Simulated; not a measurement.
Computed order of ionisation of roentgenium. At each step one electron was removed from each of the four highest sub-shells of the ion before, moves of one valence electron (up to charge 6) and the configuration listed by NIST were tried, and the lowest configuration was kept. Level of theory: Dirac Kohn-Sham, BLYP, spin-unpolarised, spherical densities, finite nucleus; Fermi nuclear charge, rms radius of each element as measured or else 0.836 A^(1/3) + 0.57 fm (a radial shooting solver on a logarithmic mesh with Libxc functionals). Sub-shells are occupied by j as written (lower j first in brackets).

species        lowest configuration found  margin to the next tried (eV)  IE (eV)
Rg       [Rn] 5f14 6d(3/2: 4, 5/2: 5) 7s2                          2.819   10.922
Rg+      [Rn] 5f14 6d(3/2: 4, 5/2: 4) 7s2                          1.866   21.312
Rg2+     [Rn] 5f14 6d(3/2: 4, 5/2: 3) 7s2                          0.684   31.888
Rg3+         [Rn] 5f14 6d(3/2: 4, 5/2: 4)                          0.161   41.999
Rg4+         [Rn] 5f14 6d(3/2: 4, 5/2: 3)                          1.630   54.713
Rg5+         [Rn] 5f14 6d(3/2: 4, 5/2: 2)                          3.226   68.094
Rg6+         [Rn] 5f14 6d(3/2: 4, 5/2: 1)                          4.070   82.067
Rg7+         [Rn] 5f14 6d(3/2: 4, 5/2: 0)                          4.333   101.18
Rg8+         [Rn] 5f14 6d(3/2: 3, 5/2: 0)                         46.239   116.73
Rg9+         [Rn] 5f14 6d(3/2: 2, 5/2: 0)                         47.253   132.76
Rg10+        [Rn] 5f14 6d(3/2: 1, 5/2: 0)                         48.267   149.21
Rg11+                           [Rn] 5f14                         49.272   216.34
Rg12+        [Hg] 5f14 6p(1/2: 2, 3/2: 3)                         24.964   235.78
Rg13+        [Hg] 5f14 6p(1/2: 2, 3/2: 2)                         27.514   255.52

Spin polarisation and multiplet splitting are left out, so open shells lie too high by an amount that depends on their filling.

Time and hardware: 15 timed runs behind this took 0.25 to 0.32 s of wall time each (median 0.28 s), on one thread (processor not recorded).
